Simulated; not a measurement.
Reactions of `NC[SiH2][GeH3]`.

Calculated with an electronic-structure code (gas phase, PBE0-D4/def2-TZVP geometries, no zero-point term in ΔE). CCSD(T)/CBS adds triple-zeta CCSD(T) − MP2 to the extrapolated MP2 energy (def2 sets, frozen cores). This one scheme is used for every species. DFT in def2-TZVPP. B3LYP here is the variant with VWN-RPA as its local correlation; programs differ in this. No spin–orbit coupling; open shells (•) take unrestricted orbitals. For Ge, Se outer-core shells are correlated without core-valence functions, which leaves a few kJ/mol of doubt a bond. Scalar relativity is left out up to krypton. One conformer a species, not always the lowest. Close contacts that the SMILES don't draw, and that count in the energies: S···B 2.17 Å in `BC=S`.

```csv
reaction,CCSD(T)/CBS(def2) (kcal/mol)
`NC[SiH2][GeH3]` + `F[CH2][AlH2]` → `F[CH2][AlH][GeH3]` + `NC[SiH3]`,-3.5
`NC[SiH2][GeH3]` + `C=N` → `C=N[SiH2][GeH3]` + CH₃NH₂,-10.5
`NC[SiH2][GeH3]` + `CN[SiH2]F` → `C[N]([GeH3])[SiH2]F` + `NC[SiH3]`,2.3
`NC[SiH2][GeH3]` + `BC=S` → `S=[CH][GeH3]` + `B[SiH2]CN`,20.1
`NC[SiH2][GeH3]` + H₂ → `C[SiH2][GeH3]` + NH₃,?
`NC[SiH2][GeH3]` → `[CH2]N`• + `[SiH2][GeH3]`•,77.6
`NC[SiH2][GeH3]` → `NC[SiH3]` + `[GeH2]`,45.0
`NC[SiH2][GeH3]` + `[GeH3][SeH]` → `[GeH3][Se][GeH3]` + `NC[SiH3]`,?
`NC[SiH2][GeH3]` + `[NH2][AlH2]` → `NC[NH][AlH2]` + `[SiH3][GeH3]`,10.1
`NC[SiH2][GeH3]` + H₂ → `NC[SiH3]` + GeH₄,?
```

Task: Fill in the missing values. (Best estimate.)

Result: Computed: `NC[SiH2][GeH3]` + H₂ → `C[SiH2][GeH3]` + NH₃: -27.9 kcal/mol; `NC[SiH2][GeH3]` + `[GeH3][SeH]` → `[GeH3][Se][GeH3]` + `NC[SiH3]`: -10.8 kcal/mol; `NC[SiH2][GeH3]` + H₂ → `NC[SiH3]` + GeH₄: -0.1 kcal/mol.

Largest T1 diagnostic: 0.021, for `BC=S`.

Wall times of runs on species here (2 to 13 atoms): PBE0-D4/def2-TZVPP single point (24 runs), 0.05 to 11 s each on 2 to 4 threads, plus one NVIDIA H100 GPU for one of the runs; PBE0-D4/def2-TZVP vibrational analysis (21 runs), 0.15 s to 3.7 min each on 2 to 4 threads, plus one NVIDIA H100 GPU for one of the runs. They ran on various AMD EPYC, Arm Neoverse and Intel Xeon processors (where recorded). Some hosts and some GPUs were shared, so the times are rough. The program was a development build.
